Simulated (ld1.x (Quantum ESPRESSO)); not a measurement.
Logarithmic derivatives: Tl, TM

```json
{
 "Element": "Tl",
 "Generator": "ld1.x (Quantum ESPRESSO) 7.5",
 "Type": "norm-conserving Troullier–Martins (Kleinman–Bylander form)",
 "Functional": "PBEsol",
 "Relativity": "scalar-relativistic",
 "Frozen core": "[Xe] 4f14",
 "Valence charge": "13",
 "Reference configuration": "5d10 6s1 6p2",
 "Partial waves": "6p (bound): rc 2.00 bohr; 5d (bound): rc 1.95 bohr; 6s (bound): rc 1.95 bohr",
 "Local potential": "the s channel",
 "Core correction": "a·sin(br)/r model core inside 1.75 bohr"
}
```

The phase is arctan(r·u′/u) with u = r·R(r), unwrapped; energies in Ry, scanned from -3 to 5 Ry. A pole is an energy at which the radial function vanishes at the test radius. The pseudo phase is shifted by a multiple of π to meet the all-electron one at the reference energy, and phase errors are pseudo minus all-electron; the curves can meet again beyond the range given. Levels narrower than the energy grid can be missing from the lists of poles.

```tsv
channel	radius (bohr)	reference energy (Ry)	poles, all-electron	poles, pseudo	unbroken range about the reference energy with phases within 0.05 rad	phase error 1 Ry above the reference energy (rad)
s	2.20	-0.80	2.57	2.26	below 3.6	-0.007
p	2.20	-0.23	none	3.91	below 0.7	-0.055
d	2.20	-1.27	-0.73	-0.71	below 1.4	+0.010
```

Phases in the d channel:

```
E (Ry)  all-electron  pseudo
 -3.00         1.241   1.247
 -2.76         1.210   1.216
 -2.52         1.164   1.172
 -2.28         1.093   1.103
 -2.04         0.966   0.979
 -1.80         0.671   0.690
 -1.56        -0.158  -0.142
 -1.32        -1.059  -1.059
 -1.08        -1.388  -1.387
 -0.84        -1.529  -1.525
 -0.60        -1.608  -1.601
 -0.36        -1.661  -1.652
 -0.12        -1.701  -1.689
  0.12        -1.735  -1.720
  0.36        -1.765  -1.746
  0.60        -1.794  -1.771
  0.84        -1.824  -1.795
  1.08        -1.855  -1.819
  1.32        -1.890  -1.844
  1.56        -1.929  -1.872
  1.80        -1.976  -1.902
  2.04        -2.033  -1.936
  2.28        -2.106  -1.975
  2.52        -2.203  -2.022
  2.76        -2.334  -2.079
  3.00        -2.519  -2.150
  3.24        -2.779  -2.241
  3.48        -3.112  -2.361
  3.72        -3.466  -2.519
  3.96        -3.767  -2.729
  4.20        -3.989  -2.991
  4.44        -4.146  -3.284
  4.68        -4.257  -3.563
  4.92        -4.340  -3.794
```

The run behind this took 1.8 s on one thread (processor not recorded).
